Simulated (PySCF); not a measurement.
```xyz
3
charge 0 multiplicity 5, angstrom
Cf    0.0000    0.0000   -0.0078
H     1.6456    0.0000    1.1897
H    -1.6456    0.0000    1.1897
```

These are results of UPBE0/[Cf Stuttgart RSC 1997 with ECP60, H def2-TZVP], scalar-relativistic core potentials, density fitting, no spin–orbit coupling, PySCF, not measurements.

This geometry of CfH₂ is a stationary point at this level.

Question: What is the point group?

Answer: C2v.

Question: Is it a minimum?

Answer: Yes: all harmonic wavenumbers are real.

Question: List the harmonic modes with their infrared intensities.

Answer: 
```csv
ω (cm⁻¹),IR (km/mol)
531,76.5
1312,472
1318,634
```

Question: Give the ideal-gas entropy at 298.15 K and 1 bar by parts.

Answer: translation 177.9, rotation 63.0, vibration 2.7, spin 13.4; total 256.9 J/(mol K).

The spin densities have lower symmetry than the nuclear frame, so modes carry no symmetry labels. This need not be the most stable arrangement of these atoms. With open d or f shells other occupations or spin states may lie lower. The pruned grid is coarse for the open f shell: energies are uncertain by about 2 kJ/mol and soft modes are noisy. No spin–orbit coupling is included, which matters more the heavier the element.

The PySCF run behind this (3 atoms in its input) took 2.2 min (wall time) on 4 threads (processor not recorded).
